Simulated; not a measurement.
Results at the PBE0-D4/def2-TZVP geometry: HOMO–LUMO gap (PBE/def2-TZVPP) 5.03 eV; size of the dipole moment (ωB97M-V/def2-TZVPP) 4.51 D; HOMO–LUMO gap (ωB97M-V/def2-TZVPP) 11.09 eV.

Each molecule was computed in one conformer, which needn't be the lowest.

(1) Which molecule gave them?
A. `[BH3-][O+](C)C`
B. `C[B-](C)([NH3+])O`
C. `[CH3][GaH-]([CH3])[NH3+]`
D. `C[BH-](C)[PH3+]`

Answers

(1) B. The others give `[BH3-][O+](C)C`: 6.25, 4.75, 12.45; `C[BH-](C)[PH3+]`: 6.01, 3.56, 11.97; `[CH3][GaH-]([CH3])[NH3+]`: 4.80, 4.62, 10.48.

Wall times of runs on species here: PBE0-D4/def2-TZVP vibrational analysis (4 runs), 1.7 to 3.5 min each. They ran on 4 threads of various Arm Neoverse and Intel Xeon processors. Shared hosts; development build.
